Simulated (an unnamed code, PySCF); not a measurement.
Stretching the Ga1–H2 bond in GaH3O2 (SMILES [OH][GaH][OH]) (multiplicity 1 held, fragments rigid). Energies count from the point at 1.547 Å.
Geometry at that point (charge 0, multiplicity 1):
| atom | x (Å) | y (Å) | z (Å) |
|---|---|---|---|
| Ga | -0.2440 | -0.1775 | -0.1512 |
| H | -1.3542 | -1.0163 | -0.8271 |
| O | 0.0204 | 1.5378 | -0.5766 |
| H | 0.7423 | 1.9403 | -0.0819 |
| O | 0.9023 | -0.7560 | 1.1056 |
| H | 0.7953 | -1.6758 | 1.3651 |

Restricted levels (R-, RO-) in cc, def2 and unpolarised 6-31G sets keep to the state of the molecule at rest. U- levels take the lowest unrestricted solution at each point, which mixes spins at long bonds. Levels need not reach the same state.

Correlated levels freeze the cores. Filled d and f shells under p-block atoms count as core. Rows in LANL2DZ carry no dispersion term and start afresh at each structure. LANL2DZ brings its own core potentials from Na on.

Programs: the unnamed code with Gaussian orbitals; PySCF for LANL2DZ rows.

Task: One of these levels gives 3.629 eV for the energy at R = 4.950 Å. Which one is it?
(A) R-B3LYP/LANL2DZ
(B) R-PBE/cc-pVTZ
(C) R-CCSD(T)/cc-pVTZ
(D) U-CCSD/cc-pVTZ

Result: D, U-CCSD/cc-pVTZ. The others give 4.625 (R-PBE/cc-pVTZ), 5.407 (R-B3LYP/LANL2DZ), 3.266 (R-CCSD(T)/cc-pVTZ). Restricted CCSD(T) breaks down on a bond stretched this far, so its low value is a failure of the method and not the bond's true energy.

Doubts at one or more of the structures used: a restricted determinant that unrestricted orbitals would lower (R-PBE/cc-pVTZ, R-CCSD(T)/cc-pVTZ); a spin-contaminated determinant (U-CCSD/cc-pVTZ); other coupled-cluster roots lie near (R-CCSD(T)/cc-pVTZ); T1 above 0.05 (R-CCSD(T)/cc-pVTZ).
